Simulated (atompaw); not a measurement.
## Building the PAW (atompaw) potential for strontium (PBE, scalar-relativistic).

Input for atompaw 4.2.0.5:

```
Sr 38
GGA-PBE scalarrelativistic loggrid 1500 logderivrange -5 5 251
5 5 4 0 0 0
5 0 1
5 1 1
4 2 0
0 0 0
c
c
c
v
v
c
c
v
v
c
v
2
3.00 2.80 2.90 2.90
n
n
y
1.05
n
custom polynom2 7 10 vanderbiltortho gaussian
3 1 troulliermartins
2.25
2.05
1.65
3.00
3.00
3.00
PWSCFOUT
UPFDX 0.0125d0 UPFXMIN -7.d0 UPFZMESH 38.d0
END
```

Command:

```bash
atompaw < Sr.input > Sr.log
```

Output (summary file):

```
Completed calculations for Sr (AE)

 Exchange-correlation type: GGA, Perdew-Burke-Ernzerhof

 Radial integration grid is logarithmic
 r0 =   2.2442991E-04 h =   8.5283366E-03   n =      1500 rmax =   8.0000000E+01

 Scalar relativistic calculation

 AEatom converged in  37 iterations
   nz     =  38.00
   delta  =       7.350675149537E-15

 All Electron Orbital energies:
  n  l      occupancy      energy
  1  0      2.0000000E+00 -1.1714780E+03
  2  0      2.0000000E+00 -1.5871152E+02
  3  0      2.0000000E+00 -2.4631734E+01
  4  0      2.0000000E+00 -3.1034073E+00
  5  0      1.0000000E+00 -3.0726833E-01
  2  1      6.0000000E+00 -1.4103232E+02
  3  1      6.0000000E+00 -1.8926277E+01
  4  1      6.0000000E+00 -1.7726414E+00
  5  1      1.0000000E+00 -1.3417261E-01
  3  2      1.0000000E+01 -9.5082372E+00
  4  2      0.0000000E+00 -1.5954021E-01

 Total energy
   Total                    :    -6358.81678984079554

 ---
 Completed calculations for Sr (SC)

 Exchange-correlation type: GGA, Perdew-Burke-Ernzerhof

 Radial integration grid is logarithmic
 r0 =   2.2442991E-04 h =   8.5283366E-03   n =      1500 rmax =   8.0000000E+01

 Scalar relativistic calculation

 SCatom converged in   5 iterations
   nz     =  38.00
   delta  =       1.135587240561E-14

 Valence Electron Orbital energies:
  n  l      occupancy      energy
   4  0      2.0000000E+00 -3.1034073E+00
   5  0      1.0000000E+00 -3.0726833E-01
   4  1      6.0000000E+00 -1.7726414E+00
   5  1      1.0000000E+00 -1.3417261E-01
   4  2      0.0000000E+00 -1.5954020E-01

 Total energy
   Total                    :    -6358.81678986145016
   Valence                  :     -259.95820224363024

 PAW parameters:
       lmax =            2
         rc =    2.9997982665051386
        irc =         1115
   rc_shape =    2.8019428923173626
    rc_vloc =    2.9240162323956866
    rc_core =    2.9240162323956866
   Vloc: Norm-conserving Troullier-Martins with l= 3;e=   1.0000E+00
   Projector type: improved polynomial pseudization + Vanderbilt ortho.
   Gaussian compensation charge shape with gausstol =   1.0000E-04

 Number of basis functions     6
 No.   n  nodes  l      Energy         Cp coeff         Occ
  1    4    3    0   -0.3103407E+01 -0.2858427E+02  0.2000000E+01
  2    5    4    0   -0.3072683E+00 -0.1460910E+03  0.1000000E+01
  3    4    2    1   -0.1772641E+01  0.2573010E+01  0.6000000E+01
  4    5    3    1   -0.1341726E+00  0.2796507E+02  0.1000000E+01
  5    4    1    2   -0.1595402E+00  0.4808702E+00  0.0000000E+00
  6  999    2    2    0.1050000E+01 -0.8500829E+00  0.0000000E+00

 Eigenvalues of overlap operator (in the basis of projectors):
    1        4.54213363E-01
    2        8.92140225E-01
    3        3.92971579E+00
    4        4.63962535E+02
    5        4.69045864E+02
    6        4.69048360E+02

 Orbital leakage outside PAW augmentation regions
   orb  is_core?  %out_of_sphere
   1 0    T           0.00
   2 0    T           0.00
   3 0    T           0.00
   4 0    F           0.49
   5 0    F          80.37
   2 1    T           0.00
   3 1    T           0.00
   4 1    F           2.27
   5 1    F          93.81
   3 2    T           0.00
   4 2    F          46.17

 Summary of PAW energies
   Total valence energy     :   -259.95809528659316
   Smooth energy            :     20.21052189001924
   One center               :   -280.16861717661243
   Smooth kinetic           :     18.69074144531006
   Vloc energy              :     -2.07726285242201
   Smooth exch-corr         :     -8.95879864357055
   One-center xc            :   -200.80570349215446
```

Note: ghost state, extra bound levels that the all-electron valence spectrum of the same l lacks: s at -32.3 eV. A true bound ghost makes a file unfit for plane-wave use.

The run took about 10 s on one core of a shared server CPU.
